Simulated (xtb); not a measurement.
xtb input (GFN-FF):

```bash
xtb mol.xyz --gfnff --opt tight --chrg 0 --uhf 0
```
mol.xyz:
```
4

Be    -0.46050688     0.43378722     0.14030221
Br     0.94825636    -0.85340450    -0.31289798
S     -1.81264703     1.70192994     0.55559656
H     -2.34459255     0.90312952     1.50067542
```

Output:

```
           -------------------------------------------------
          |                Calculation Setup                |
           -------------------------------------------------

          ==================== Thresholds ====================
          CN  :   150.00000
          rep :   500.00000
          disp:  2500.00000
          HB1 :   250.00000
          HB2 :   450.00000

          Pauling EN used:
          Z : 1  EN :  2.20
          Z : 4  EN :  1.57
          Z :16  EN :  2.58
          Z :35  EN :  2.96
          electric field strengths (au): 0.000

           -------------------------------------------------
          |           Force Field Initialization            |
           -------------------------------------------------

          distances ...
          ----------------------------------------
          generating topology and atomic info file ...
          pair mat ...
          computing topology distances matrix with Floyd-Warshall algo ...
          making topology EEQ charges ...
          #fragments for EEQ constrain: 1
          ----------------------------------------
          generating topology and atomic info file ...
          pair mat ...
          computing topology distances matrix with Floyd-Warshall algo ...
          making topology EEQ charges ...
          #fragments for EEQ constrain: 1
          rings ...
          # BATM   2
          # H in HB   1
          doing iterative Hueckel for 1 subsystem(s) ...

  atom   neighbors  erfCN metchar sp-hybrid imet pi  qest     coordinates
    1  Be      2    1.92   0.01         1    1    0   0.259   -0.870232    0.819739    0.265133
    2  Br      1    0.98   0.00         0    0    0  -0.149    1.791945   -1.612701   -0.591291
    3  S       2    1.92   0.00         3    0    0  -0.190   -3.425406    3.216181    1.049925
    4  H       1    0.98   0.00         0    0    0   0.080   -4.430638    1.706667    2.835866

          #atoms :   4
          #bonds :   3
          #angl  :   2
          #tors  :   0
          #nmol  :   1
          #optfrag :   1
           -------------------------------------------------
          |                   G F N - F F                   |
          |          A general generic force-field          |
          |                  Version 1.0.3                  |
           -------------------------------------------------
          Number of HB bonds (bound hydrogen)     0
          Number of HB bonds (unbound hydrogen)   6
          Number of XB bonds                      0
[...]
   maximum displ.:     0.0120845 α      in ANC's #2, #3, #4, ...

   *** GEOMETRY OPTIMIZATION CONVERGED AFTER 12 ITERATIONS ***

------------------------------------------------------------------------
 total energy gain   :        -0.0094725 Eh       -5.9441 kcal/mol
 total RMSD          :         0.3514592 a0        0.1860 Å
 total power (kW/mol):        -2.0725093 (step)********** (real)
------------------------------------------------------------------------

 ANCopt (total)                0 d,  0 h,  0 min,  0.001 sec
 optimizer setup                ...        0 min,  0.000 sec (  5.734%)
 model hessian                  ...        0 min,  0.000 sec ( 10.527%)
 ANC generation                 ...        0 min,  0.000 sec (  7.958%)
 coordinate transformation      ...        0 min,  0.000 sec (  2.456%)
 single point calculation       ...        0 min,  0.000 sec ( 21.797%)
 optimization log               ...        0 min,  0.000 sec ( 14.686%)
 hessian update                 ...        0 min,  0.000 sec (  1.391%)
 rational function              ...        0 min,  0.000 sec ( 15.030%)

================
 final structure:
================
4
 xtb: 6.7.1 (edcfbbe)
Be          -0.39674492511114        0.47017960273604        0.06277433843365
Br           1.14232981204479       -1.01203159494469       -0.38659498637972
S           -1.90503276061186        1.71930316829457        0.62570005795115
H           -2.51004222632179        1.00799100391408        1.58179679999492

 Bond Distances (Angstroems)
 ---------------------------
Be1-Br2=2.1835       Be1-S3=2.0377        Br2-Be1=2.1835       S3-Be1=2.0377        S3-H4=1.3365         H4-S3=1.3365
 S  H  Rav=1.3365 sigma=0.0000  Rmin=1.3365  Rmax=1.3365     1
 S  Be Rav=2.0377 sigma=0.0000  Rmin=2.0377  Rmax=2.0377     1
 Br Be Rav=2.1835 sigma=0.0000  Rmin=2.1835  Rmax=2.1835     1

 selected bond angles (degree)
 --------------------
S3-Be1-Br2=174.11              H4-S3-Be1=101.91

 selected dihedral angles (degree)
 ---------------------------------
H4-S3-Be1-Br2=  0.00
           -------------------------------------------------
          |                Final Singlepoint                |
           -------------------------------------------------
         :::::::::::::::::::::::::::::::::::::::::::::::::::::
         ::                     SUMMARY                     ::
         :::::::::::::::::::::::::::::::::::::::::::::::::::::
         :: total energy              -0.282635732981 Eh    ::
         :: gradient norm              0.000140839440 Eh/a0 ::
         ::.................................................::
         :: bond energy               -0.236282049660 Eh    ::
         :: angle energy               0.000285546783 Eh    ::
         :: torsion energy             0.000000000000 Eh    ::
         :: repulsion energy           0.006840007559 Eh    ::
         :: electrostat energy        -0.051916305593 Eh    ::
         :: dispersion energy         -0.001552607811 Eh    ::
         :: HB energy                 -0.000000000231 Eh    ::
         :: XB energy                  0.000000000000 Eh    ::
         :: bonded atm energy         -0.000010324028 Eh    ::
         :: external energy            0.000000000000 Eh    ::
         :: add. restraining           0.000000000000 Eh    ::
         :: total charge              -0.000000000000 e     ::
         :::::::::::::::::::::::::::::::::::::::::::::::::::::

           -------------------------------------------------
          |                Property Printout                |
           -------------------------------------------------

molecular dipole:
                 x           y           z       tot (Debye)
 q only:       -0.175      -0.022       0.166       0.616
           -------------------------------------------------
          |                Geometry Summary                 |
           -------------------------------------------------

      molecular mass/u    :      121.9884390
   center of mass at/Å    :        0.1974466      -0.1679050      -0.0710500
  moments of inertia/u·Å² :        0.1836363E+01   0.4244482E+03   0.4262845E+03
rotational constants/cm⁻¹ :        0.9179902E+01   0.3971659E-01   0.3954549E-01

 * 2 selected distances

     #   Z          #   Z                                           value/Å
     1   4 Be       3  16 S                                       2.0376771 (max)
     3  16 S        4   1 H                                       1.3364590 (min)

 * 2 distinct bonds (by element types)

   Z      Z             #   av. dist./Å        max./Å        min./Å
   1 H   16 S           1     1.3364590     1.3364590     1.3364590
   4 Be  16 S           1     2.0376771     2.0376771     2.0376771

optimized geometry written to: xtbopt.xyz

           -------------------------------------------------
          | TOTAL ENERGY               -0.282635732981 Eh   |
          | GRADIENT NORM               0.000140839440 Eh/α |
           -------------------------------------------------
########################################################################
[WARNING] Runtime exception occurred
-1- gfnff_setup: Could not read topology file.
########################################################################

------------------------------------------------------------------------
------------------------------------------------------------------------
 total:
Note: The following floating-point exceptions are signalling: IEEE_UNDERFLOW_FLAG IEEE_DENORMAL
normal termination of xtb
 SCF:
 ANC optimizer:
```
